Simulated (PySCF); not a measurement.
Species: C2H2BBr.
SMILES with atom numbers: `[CH:1]#[C:2][BH:3][Br:4]` (hydrogens: H5 on C1; H6 on B3)

Geometry (PBE0-D3(BJ)/def2-SVP, Å), atoms numbered from 1 in this order:
```xyz
6
C2H2BBr angstrom
C      1.662   -0.058   -0.029
C      0.447    0.045   -0.003
B     -1.054    0.198    0.027
Br    -2.172   -1.332   -0.141
H      2.733   -0.151   -0.052
H     -1.592    1.266    0.154
```

Computed with PySCF at PBE0/pcSseg-1 and CAM-B3LYP/def2-SVPD, non-relativistic, on one gas-phase PBE0-D3(BJ)/def2-SVP geometry that isn't relaxed in the solvent. The solvent is an IEF-PCM continuum (van der Waals radii × 1.2). The model holds no explicit solvent molecules, cavitation or dispersion. Spin–orbit coupling is left out although an atom past zinc is present.

Gas phase at PBE0/pcSseg-1: HOMO -8.34 eV, LUMO -2.51 eV, dipole 1.55 D.

Task: What does the continuum do to the energy, the frontier levels and the dipole at PBE0/pcSseg-1 in chloroform and dichloromethane?

Result: 
| solvent | ε | E(solvent) − E(gas) (kcal/mol) | polarisation term (kcal/mol) | distortion of the solute (kcal/mol) | HOMO (eV) | LUMO (eV) | dipole (D) |
| --- | --- | --- | --- | --- | --- | --- | --- |
| chloroform | 4.711 | -1.86 | -2.02 | 0.16 | -8.41 | -2.47 | 1.87 |
| dichloromethane | 8.93 | -2.23 | -2.47 | 0.24 | -8.42 | -2.47 | 1.93 |

The first energy column is the sum of the next two and covers electrostatics alone. From chloroform to dichloromethane the lowering changes by a factor 1.20, Onsager's factor (ε − 1)/(2ε + 1) by 1.18 and ε itself by 1.9.

Task: Which radius a makes the point-dipole formula ΔE = −[(ε − 1)/(2ε + 1)]·μ²/a³ give the value in dichloromethane, with the gas-phase dipole?

Result: μ = 0.609 au and |ΔE| = 0.00355 Eh give a = 1.87 Å; the farthest nucleus lies 2.73 Å from the centroid of the nuclei, so such a sphere wouldn't even hold the nuclei. The formula assumes a rigid point dipole at the centre of a sphere.

Task: Give the dipole vector in the frame of the coordinates (D, pointing from negative to positive charge), gas and dichloromethane.

Result: Gas (1.51, 0.33, 0.02), solvent (1.88, 0.44, 0.03). Its length changes by +25 % and its direction by less than 1°.

Task: Which Mulliken charges (PBE0/pcSseg-1) respond most in chloroform (means over atoms taken as equivalent)?

Result: 
| atoms | environment | gas (e) | solvent (e) | change |
| --- | --- | --- | --- | --- |
| C2 | alkyne carbon | -0.064 | -0.089 | -0.025 |
| H5 | alkyne hydrogen | +0.098 | +0.117 | +0.019 |
| Br4 | bromine bonded to B | -0.196 | -0.209 | -0.013 |
| B3 | three-coordinate boron | +0.335 | +0.342 | +0.007 |
| H6 | B–H hydrogen | +0.034 | +0.040 | +0.006 |
| C1 | terminal alkyne carbon | -0.207 | -0.201 | +0.006 |

Task: Which Mayer bond orders change most in chloroform?

Result: 
| bond | length (Å) | gas | solvent | change |
| --- | --- | --- | --- | --- |
| C1–C2 | 1.219 | 2.496 | 2.474 | -0.022 |
| B3–Br4 | 1.902 | 1.140 | 1.126 | -0.014 |
| C1–H5 | 1.076 | 1.069 | 1.073 | +0.004 |
| C2–B3 | 1.509 | 1.096 | 1.098 | +0.002 |
| B3–H6 | 1.203 | 0.943 | 0.944 | +0.001 |

Task: How do the nuclear quadrupole coupling constants eQVzz/h respond in chloroform?

Result: 
```csv
nucleus,Q (barn),gas (MHz),solvent (MHz),η gas,η solvent
11B at B3,0.04059,4.22,4.24,0.63,0.64
79Br at Br4,0.313,307.87,304.75,0.83,0.80
```

Gas phase at CAM-B3LYP/def2-SVPD: HOMO -9.67 eV, LUMO -1.44 eV, dipole 1.55 D.

Task: What does the continuum do to the energy, the frontier levels and the dipole at CAM-B3LYP/def2-SVPD in chloroform?

Result: 
```json
{"solvent": "chloroform", "ε": "4.711", "E(solvent) − E(gas) (kcal/mol)": "-1.77", "polarisation term (kcal/mol)": "-1.94", "distortion of the solute (kcal/mol)": "0.17", "HOMO (eV)": "-9.72", "LUMO (eV)": "-1.38", "dipole (D)": "1.88"}
```

Task: How does the static polarisability (CAM-B3LYP/def2-SVPD, frozen core, with the continuum's full static response) change?

Result: 
```csv
medium,isotropic (au),principal values (au),⟨r²⟩ of the electrons (bohr²)
gas,59.6,"41.2, 51.2, 86.3",581.5
chloroform,73.2,"50.2, 63.0, 106.2",580.5
```

The isotropic value in chloroform is 1.23 times the gas-phase one; no cavity-field correction is applied. ⟨r²⟩ is taken about the centre of nuclear charge.

Wall-clock times with 6 atoms in the input: PBE0/pcSseg-1 NMR shielding (3 runs), 8.3 to 14 s each; TDDFT CAM-B3LYP/def2-SVPD (2 runs), 14 to 93 s each. They ran on one thread of Arm Neoverse N1. The times give a sense of scale, and aren't a controlled comparison. The hosts were shared with other jobs, which can slow a run.
